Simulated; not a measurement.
In(F)2(Cl)(SH2) (ClF2H2InS), SMILES S.[Cl][In]([F])[F] (of its parts, which are bonded in the computed structure), neutral, multiplicity 1.

The structure is a stationary point at PBE0-D3(BJ)/def2-SVP. The structure was generated by enumeration; whether it is a known compound was not checked. The def2 effective core potentials stand for the cores of In; spin–orbit coupling is left out.

Two levels are set side by side: PBE/def2-SVPD and CAM-B3LYP/def2-SVPD. Energy differences of separate SCF runs at the same geometry; the states with an electron removed or added have multiplicity 2 and 2. Differences are taken from unrounded values.

| quantity | CAM-B3LYP | PBE | PBE minus CAM-B3LYP |
|---|---|---|---|
| vertical ionisation energy (eV) | 11.73 | 10.81 | -0.92 |
| vertical electron affinity (eV) | 0.85 | 0.96 | 0.10 |
| vertical singlet–triplet gap (eV) | 5.54 | 4.68 | -0.85 |
